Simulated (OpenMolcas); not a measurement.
Yb4+: CASPT2 settings compared

* Program: OpenMolcas 26.06
* Basis: ANO-R1 [7s5p3d2f]
* Scalar Hamiltonian: X2C, finite nucleus
* Active space: 12 electrons in 7 orbitals (4f)
* State averaging: 2S+1 = 3 even, 18 roots; 2S+1 = 1 even, 9 roots kept (CI in the orbitals of an earlier block)
* Spin-orbit coupling: state interaction with AMFI integrals over the reference wave functions, term energies averaged over their components

Methods on the same reference wave functions:
A. CASSCF
B. SS-CASPT2, IPEA 0.2 Eh, sigma1 regulariser 0.2 Eh (closed shells correlated: none)
C. SS-CASPT2, IPEA 0.1 Eh, sigma1 regulariser 0.15 Eh (closed shells correlated: 5s 5p)
D. XMS-CASPT2, IPEA 0.4 Eh, real shift 0.05 Eh (closed shells correlated: 5s 5p)

Energies in eV above 4f¹² ³H₆, the measured ground level; measured values from the list in Tchang-Brillet, Wyart, Meftah and Ait Mammar, Atoms 6, 52 (2018).

| Level | A | B | C | D | Measured |
| --- | --- | --- | --- | --- | --- |
| 4f¹² ³H₆ | 0.0000 | 0.0000 | 0.0000 | 0.0000 | 0.0000 |
| 4f¹² ³F₄ [55 %] | 0.8572 | 0.840 | 0.808 | 0.827 | 0.7578 |
| 4f¹² ³H₅ | 1.2046 | 1.205 | 1.205 | 1.205 | 1.1878 |
| 4f¹² ³H₄ [56 %] | 1.8947 | 1.882 | 1.865 | 1.876 | 1.7860 |
| 4f¹² ³F₃ | 2.2710 | 2.220 | 2.159 | 2.205 | 2.0299 |
| 4f¹² ³F₂ | 2.8733 | 2.822 | 2.762 | 2.807 | 2.0925 |

Deviations, from unrounded energies. A percentage is the sum of absolute deviations over the sum of measured energies, with the sign that they share, or ± where signs differ.

| Against measurement | Levels | A | B | C | D |
| --- | --- | --- | --- | --- | --- |
| mean absolute deviation (cm-1) | 5 | 2000 | 1800 | 1500 | 1700 |
| fine structure of the ground term (%) | 2 | +4.2 | +3.8 | +3.2 | +3.6 |
| other terms of the ground configuration (%) | 3 | +23.0 | +20.5 | +17.4 | +19.7 |

C lies closest to measurement on these levels and A furthest from it. The largest miss of C in the table is 4f¹² ³F₂, by +5400 cm-1. The ranking rests on the paired levels alone, and a cruder setting can come out closer through cancelling errors.

Among B to D the level of the table that moves most is 4f¹² ³F₃, by 490 cm-1 (lowest in C, highest in B).

The mean deviations of B to D differ by less than CASPT2's widest spread within a term (420 cm-1), so their order carries little weight.

The lowest spin-free term lies below A's lowest term by 0.232 hartree in B, 0.393 hartree in C, 0.392 hartree in D.

A closer look at one computed level and its measured partner. Energies are in eV, with the miss, computed minus measured, in parentheses; the term weight is the lowest over the columns.

| Level | Measured | A | B | C | D | Term weight % | Paired by | Pair |
| --- | --- | --- | --- | --- | --- | --- | --- | --- |
| 4f¹² ³F₂ | 2.0925 | 2.8733 (+0.7808) | 2.822 (+0.730) | 2.762 (+0.670) | 2.807 (+0.715) | 100 | name (listed term from a fit) | firm |

"Name" means that the configuration has one term of that name, and list and calculation one level of it with that J. This measured value was read from a digital text, not a scan. The spin-orbit step lacks a higher ¹D term of 4f¹², which would mix with 4f¹² ³F₂ and lower it. The pairing is firm, so the calculation misses by this amount.

Term energies are means over components that CASPT2 splits; among the terms shown or strongly mixed into the levels shown the widest spread is 420 cm-1 (4f¹² ³F, D). The basis is small and was not contracted for so high a charge. Without dynamic correlation the higher terms of the ground configuration tend to stand too high (concerns A). Some firmly paired levels miss their measured energy by over 15 % even with CASPT2 (concerns B, C, D). Measured partners are found by configuration, term and J, whatever the size of the miss. A level has none where the measured list used here lacks it or the names do not pair, as when under 55 % of the level is one term. A level without a partner can miss by more than the paired ones, and the real levels can be mixed otherwise than the computed ones. Only configurations of the active space appear. Levels that lie high or do not pair safely by name in every column are left out.

The term weight is that of the spin-free term in the level, not the purity of its configuration. A share in square brackets marks a mixed level and gives the weight of the term that names it, the lowest over the columns.

Timing: 4 timed runs behind this took 3.5 to 9.9 s of wall time each, on one thread of Intel Xeon 6975P-C (Granite Rapids). Launch command: `OMP_NUM_THREADS=1 MOLCAS_MEM=2252 MOLCAS_PROJECT=a pymolcas a.inp > a.log`. The hosts were shared with other jobs, which can slow a run.
